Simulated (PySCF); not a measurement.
# Screening table

Level of theory: GIAO PBE/pcSseg-1 magnetisability, rotational g tensor and spin-rotation constants, non-relativistic, gas phase (PySCF 2.14.0). Geometry: GFN2-xTB.

Each molecule in one low-energy conformer.

In some of these runs: for an ion the centre-of-mass motion in the field is neglected.

**Question.** Which molecule gives χ, cgs (10⁻⁶ cm³/mol) = -91.3; magnetisability anisotropy (10⁻³⁰ J/T²) = 286?
A. C[C@@]1(C(F)(F)F)S[C@H]1C#N
B. C=C[P+](C)(C)P(CC)CCOC
C. C/C(=C\C#N)SC(F)(F)F
D. C/C(=C/C#N)SC(F)(F)F

**Answer.** A.

All values:
```csv
molecule,"χ, cgs (10⁻⁶ cm³/mol)",magnetisability anisotropy (10⁻³⁰ J/T²)
C[C@@]1(C(F)(F)F)S[C@H]1C#N,-91.3,286
C=C[P+](C)(C)P(CC)CCOC,-139.2,173
C/C(=C/C#N)SC(F)(F)F,-80.0,126
C/C(=C\C#N)SC(F)(F)F,-80.8,101
CS/C(C#N)=C\C(F)(F)F,-81.7,86
N#CC1(SC(F)(F)F)CC1,-87.9,271
```

Timing: 6 timed runs behind this (inputs of 14 to 33 atoms) took 36 s to 5.9 min of wall time each (median 50 s), on one thread of various Arm Neoverse and Intel Xeon processors. The hosts were shared, so the times are rough.
